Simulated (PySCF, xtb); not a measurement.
C2H6F2Si, SMILES [SiH2](F)[C@H](F)C.

GFN2-xTB (xtb) at its own geometry gives an orbital gap of 5.48 eV and a dipole moment of 3.02 D.

Geometry optimised at PBE0-D3(BJ)/def2-SVP. The structure was generated by enumeration; whether it is a known compound was not checked. One conformer was computed; it need not be the lowest.

Problem. What does PBE/def2-TZVP (PySCF) give? (An estimate is asked for; the answer gives what the named calculation found.)

Solution. gap 6.12 eV (levels -6.98 and -0.86 eV), dipole 2.46 D.
